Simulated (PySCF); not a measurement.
mesitylene (C$_{9}$H$_{12}$), singlet, at a GFN2-xTB geometry.

PySCF was given this input:
```python
from pyscf import gto, scf, dft

mol = gto.M(
    atom='''
C    -2.43977067   -1.55518866   -0.09872202
C    -1.17708094   -0.74857989   -0.03460150
C    -1.22028180    0.63706331   -0.09221986
C    -0.05733351    1.39342561   -0.05578182
C    -0.12133910    2.89132726   -0.09203453
C     1.16335745    0.74088573    0.04109994
C     1.23408869   -0.64376726    0.10028694
C     2.56139362   -1.33719340    0.18111157
C     0.05665165   -1.37684850    0.06069939
H    -2.33594721   -2.48355683    0.45850631
H    -3.28028452   -0.99393173    0.30309087
H    -2.66752655   -1.80829222   -1.13496674
H    -2.17658974    1.13653249   -0.16531012
H    -0.21466574    3.28448071    0.92109888
H    -0.98249537    3.22945622   -0.66408556
H     0.78140926    3.30815393   -0.53277160
H     2.07519379    1.32131061    0.07255664
H     3.29708597   -0.71106919    0.68081977
H     2.47529639   -2.27892706    0.71853165
H     2.92943154   -1.55453573   -0.82240369
H     0.10097980   -2.45636624    0.10590487
''',
    basis='sto-3g',
    verbose=3,
)

mf = dft.RKS(mol)
mf.xc = 'pbe0'
mf.kernel()
```

Q: What does this run give for the HOMO energy, nuclear repulsion energy, number of basis functions, dipole moment, Mulliken (on the basis functions themselves) charges in atom order, total energy?

A: 
```
Item                                                                                                                                                                                                                                                                       Result
------------------------------------------------------------------  -------------------------------------------------------------------------------------------------------------------------------------------------------------------------------------------------------------
HOMO energy                                                                                                                                                                                                                                                              -5.00 eV
nuclear repulsion energy                                                                                                                                                                                                                                              422.0061 Eh
number of basis functions                                                                                                                                                                                                                                                      57
dipole moment                                                                                                                                                                                                                                                              0.04 D
Mulliken (on the basis functions themselves) charges in atom order  C1 -0.25, C2 0.00, C3 -0.10, C4 0.00, C5 -0.25, C6 -0.10, C7 0.00, C8 -0.25, C9 -0.10, H10 0.09, H11 0.09, H12 0.09, H13 0.08, H14 0.09, H15 0.09, H16 0.09, H17 0.08, H18 0.09, H19 0.09, H20 0.09, H21 0.08
total energy                                                                                                                                                                                                                                                       -691.176331 Ry
```
